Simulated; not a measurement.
Question: Coulomb parameter of the 5f shell of the plutonium ion Pu3+ in the model configuration [Rn] 5f3 6d2, as a second difference U = [E(n + 1) + E(n - 1) - 2 E(n)] / (1)^2 with all orbitals relaxed. "Bare": the charge of the atom changes with n. "Screened": the 6d shell takes up the change at fixed total charge, which measures U(5f,5f) + U(6d,6d) - 2 U(5f,6d). All-electron calculation, scalar-relativistic Kohn-Sham, r2SCAN, spin-unpolarised, spherical densities, finite nucleus; meta-GGA in the generalised Kohn-Sham scheme; Fermi nuclear charge, rms radius 5.8948 fm. Program: a radial shooting solver on a logarithmic mesh with Libxc functionals. Estimate both.

Answer: U(bare) = 14.702 eV, U(screened by 6d) = 2.594 eV, against the Slater integral F0(5f,5f) = 20.487 eV with frozen orbitals.

Time and hardware: 5 timed runs behind this took 0.15 to 0.16 s of wall time each (median 0.16 s), on one thread (processor not recorded).
